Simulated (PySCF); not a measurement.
Intended: H₂O₂Zn, charge +1, doublet, geometry from GFN2-xTB (such geometries of metal compounds can be far from the true shape) (a state made from the parent by changing its charge; the spin is typed, not shown lowest), B3LYP/def2-SVP run with PySCF.

Here is a job for PySCF.
```python
from pyscf import gto, scf, dft

mol = gto.M(
    atom='''
Zn   -0.000028    0.184102    0.034168
O     1.253567   -0.164068   -1.100299
H     1.916814    0.381806   -1.565116
O    -1.253460   -0.548318    0.968087
H    -1.916841   -0.205776    1.597785
''',
    basis='def2-svp',
    charge=1,
    spin=1,
    verbose=4,
)

mf = dft.UKS(mol)
mf.xc = 'b3lyp'
mf.max_cycles = 200
mf.conv_tol = 1e-2
mf.kernel()
mf.analyze()
```

What the program printed (banner, timings and long lists left out):

```
PySCF version 2.14.0

[INPUT] verbose = 4
[INPUT] num. atoms = 5
[INPUT] num. electrons = 47
[INPUT] charge = 1
[INPUT] spin (= nelec alpha-beta = 2S) = 1
[INPUT] symmetry False subgroup None
[INPUT] Mole.unit = angstrom
[INPUT] Symbol           X                Y                Z      unit          X                Y                Z       unit  Magmom
[...]
nuclear repulsion = 180.983088279132
number of shells = 29
number of NR pGTOs = 135
number of NR cGTOs = 69
basis = def2-svp
ecp = {}

******** <class 'pyscf.dft.uks.UKS'> ********
method = UKS
initial guess = minao
damping factor = 0
level_shift factor = 0
DIIS = <class 'pyscf.scf.diis.CDIIS'>
diis_start_cycle = 1
diis_space = 8
diis_damp = 0
SCF conv_tol = 0.01
SCF conv_tol_grad = None
SCF max_cycles = 50
direct_scf = True
direct_scf_tol = 1e-13
number electrons alpha = 24  beta = 23
XC library pyscf.dft.libxc version 7.1.2
    S. Lehtola, C. Steigemann, M. J. T. Oliveira, and M. A. L. Marques,  SoftwareX 7, 1–5 (2018)
XC functionals = b3lyp
    P. J. Stephens, F. J. Devlin, C. F. Chabalowski, and M. J. Frisch,  J. Phys. Chem. 98, 11623 (1994)
radial grids:
    Treutler-Ahlrichs [JCP 102, 346 (1995); DOI:10.1063/1.469408] (M4) radial grids

becke partition: Becke, JCP 88, 2547 (1988); DOI:10.1063/1.454033
pruning grids: <function nwchem_prune>
grids dens level: 3
symmetrized grids: False
atomic radii adjust function: <function treutler_atomic_radii_adjust>
small_rho_cutoff = 0
<class 'pyscf.dft.uks.UKS'> does not have attributes  max_cycles
Set gradient conv threshold to 0.1
tot grids = 68424
init E= -1930.45797202705

cycle= 1 E= -1929.80663354913  delta_E= 0.651  |g|= 1.19  |ddm|= 1.87
cycle= 2 E= -1927.83073059593  delta_E= 1.98  |g|= 2.44  |ddm|=  2.9
cycle= 3 E= -1930.31325810252  delta_E= -2.48  |g|= 0.423  |ddm|= 2.33
cycle= 4 E= -1930.34319656235  delta_E= -0.0299  |g|= 0.21  |ddm|= 0.308
cycle= 5 E= -1930.36066195443  delta_E= -0.0175  |g|= 0.0369  |ddm|= 0.144
cycle= 6 E= -1930.36119259016  delta_E= -0.000531  |g|= 0.0142  |ddm|= 0.0428
Extra cycle  E= -1930.35763182474  delta_E= 0.00356  |g|= 0.087  |ddm|= 0.0848
converged SCF energy = -1930.35763182474  <S^2> = 0.76149931  2S+1 = 2.0114664
**** SCF Summaries ****
Total Energy =                       -1930.357631824736018
Nuclear Repulsion Energy =             180.983088279131977
One-electron Energy =                -3037.858635814868194
Two-electron Energy =                  926.517915711000114
[...]
spin_pop of  0 Zn 4f-3      0.00000
spin_pop of  0 Zn 4f-2     -0.00000
spin_pop of  0 Zn 4f-1      0.00000
spin_pop of  0 Zn 4f+0     -0.00000
spin_pop of  0 Zn 4f+1     -0.00000
spin_pop of  0 Zn 4f+2      0.00000
spin_pop of  0 Zn 4f+3     -0.00000
spin_pop of  1 O 1s       -0.00000
spin_pop of  1 O 2s        0.00883
spin_pop of  1 O 3s       -0.00034
spin_pop of  1 O 2px       0.18121
spin_pop of  1 O 2py       0.01425
spin_pop of  1 O 2pz       0.24499
spin_pop of  1 O 3px      -0.00094
spin_pop of  1 O 3py      -0.00034
spin_pop of  1 O 3pz      -0.00126
spin_pop of  1 O 3dxy      0.00003
spin_pop of  1 O 3dyz      0.00010
spin_pop of  1 O 3dz^2    -0.00004
spin_pop of  1 O 3dxz     -0.00030
spin_pop of  1 O 3dx2-y2    0.00008
spin_pop of  2 H 1s       -0.01265
spin_pop of  2 H 2s       -0.00026
spin_pop of  2 H 2px       0.00003
spin_pop of  2 H 2py      -0.00007
spin_pop of  2 H 2pz       0.00007
spin_pop of  3 O 1s       -0.00000
spin_pop of  3 O 2s        0.00868
spin_pop of  3 O 3s       -0.00034
spin_pop of  3 O 2px       0.24066
spin_pop of  3 O 2py       0.01845
spin_pop of  3 O 2pz       0.32563
spin_pop of  3 O 3px      -0.00082
spin_pop of  3 O 3py      -0.00042
spin_pop of  3 O 3pz      -0.00106
spin_pop of  3 O 3dxy      0.00007
spin_pop of  3 O 3dyz      0.00006
spin_pop of  3 O 3dz^2     0.00003
spin_pop of  3 O 3dxz     -0.00031
spin_pop of  3 O 3dx2-y2    0.00007
spin_pop of  4 H 1s       -0.01245
spin_pop of  4 H 2s       -0.00025
spin_pop of  4 H 2px       0.00008
spin_pop of  4 H 2py      -0.00006
spin_pop of  4 H 2pz       0.00012
 ** Mulliken Spin Density (per atom)  **
spin density of  0 Zn =     -0.01151
spin density of  1 O =      0.44627
spin density of  2 H =     -0.01288
spin density of  3 O =      0.59069
spin density of  4 H =     -0.01256
 ** Mulliken pop alpha/beta on meta-lowdin orthogonal AOs **
 ** Mulliken pop       alpha | beta **
In total            24.00000 | 23.00000
 ** Mulliken atomic charges   ( Nelec_alpha | Nelec_beta ) **
charge of  0Zn =      1.45332  (    14.26758     14.27909 )
charge of  1O =     -0.69932  (     4.57279      4.12653 )
charge of  2H =      0.39201  (     0.29755      0.31044 )
charge of  3O =     -0.53081  (     4.56075      3.97006 )
charge of  4H =      0.38480  (     0.30132      0.31388 )

WARN: System has nonzero charge 1; the dipole moment is origin-dependent.
Location of origin: [0. 0. 0.]

Dipole moment(X, Y, Z, Debye): -0.92570,  2.84630,  1.31792
```

Diagnose this run.

mf.max_cycles is no attribute (max_cycle is), and conv_tol is loose. The run ends without an error, but with the wrong result: -1930.35763 Eh against -1930.36129 Eh for the correct input (2.30 kcal/mol). Mend: drop both lines.
```diff
 mf.xc = 'b3lyp'
-mf.max_cycles = 200
-mf.conv_tol = 1e-2
 mf.kernel()
```
